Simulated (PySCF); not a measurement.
**Structure elucidation problem**

An unknown has the formula C5H5NO2Si. Its calculated NMR data are:

¹H NMR (400 MHz, computed): δ 6.03 (d, 1H), 5.12 (s, 2H), 3.40 (d, 1H), 2.00 (br s, 1H).

¹³C{¹H} NMR (computed): δ 141.3 (C), 119.0 (C), 115.9 (CH), 101.9 (CH), 81.2 (C).

Theoretical values (PySCF): PBE0/pcSseg-1 with gauge-including orbitals, GFN2-xTB geometry. Relativity neglected, equivalent nuclei averaged, isolated molecule, a single conformation.

References, each an isolated molecule treated in the same way: ¹H (31.72 ppm), ¹³C (186.93 ppm) against TMS.

Task: Propose a structure and justify it.

Result: 
- Rings plus π bonds: 5 (no ring in the answer).
- 5 carbon signals for 5 carbons: no two carbons are equivalent.
- Carbon types of the structure: 3 × C, 2 × CH, leaving 3 H on heteroatoms.
- δC 141.3: alkene carbon bearing oxygen; an sp2 carbon further deshielded by the attached heteroatom.
- δC 119.0: nitrile carbon; this is the usual window of a C≡N carbon, which has no attached hydrogen.
- δC 115.9: β carbon of an enol-ether or enamine type C=C.
- δC 101.9: terminal alkyne carbon; sp carbons lie upfield of alkene carbons because the cylindrical π system leaves one tensor component strongly shielded.
- δC 81.2: alkyne carbon; the triple bond shields along its axis, which puts it between sp3 and sp2 carbons.
- δH 3.40: hydrogen on a terminal alkyne carbon; it lies on the axis of the triple bond, in its shielding cone.
- δH 2.00: hydrogen on an oxygen bonded to Si; exchangeable; this is the value without hydrogen bonding to other molecules.

The compound is `C#C/C=C(\C#N)O[SiH2]O`.

This is the structure that produced the data.

Exchangeable OH/NH protons stand at their gas-phase positions; hydrogen bonding in a real sample shifts them, mostly to higher δ. Shifts are as computed. Against solution values, carbons near 30 ppm lie about +3 ppm off and those near 130 ppm about +5 ppm. Of 1211 compounds with measured shifts, 218 miss one by over three times the rms of a fit or turn the order of signals round; such compounds aren't used in these exercises. Multiplicities follow the n + 1 count of equivalent neighbours, as no J values were calculated; m marks all less simple cases, F and P coupling included.

Run time: the PBE0/pcSseg-1 NMR shielding run behind this (14 atoms in its input) took 26 s on one thread of Arm Neoverse V2, with a peak memory of 0.82 GiB. The host was shared with other jobs.
